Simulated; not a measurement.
Species: the osmium ion Os+. Configuration: [Xe] 4f14 5d6 6s0.75 6d0.25 (fractional occupations, a model configuration). All-electron calculation, Dirac Kohn-Sham, PBE, spin-unpolarised, spherical densities, finite nucleus; open shells fill j = l - 1/2 first; Fermi nuclear charge, rms radius 5.4126 fm. Program: a radial shooting solver on a logarithmic mesh with Libxc functionals.

Spin-orbit splittings of the eigenvalues, e(l+1/2) - e(l-1/2), with zeta = 2 splitting/(2l+1) and mean radii in bohr:

shell  occ.  splitting (eV)  zeta (eV)  <r> j=l-1/2  <r> j=l+1/2
2p        6            1531       1021      0.06130      0.06950
3p        6           333.9      222.6       0.1835       0.1986
3d       10           72.33      28.93       0.1734       0.1781
4p        6           78.42      52.28       0.4357       0.4693
4d       10           14.53      5.811       0.4825       0.4938
4f       14           2.805     0.8013       0.5527       0.5609
5p        6           12.19      8.126        1.101        1.202
5d        6           1.092     0.4367        1.712        1.778
6p        0          0.9637     0.6424        3.468        3.806
6d     0.25         0.05083    0.02033        7.076        7.215

Run time: the calculation behind this took 0.19 s of wall time on one thread of Arm Neoverse V2. The host was shared with other jobs.
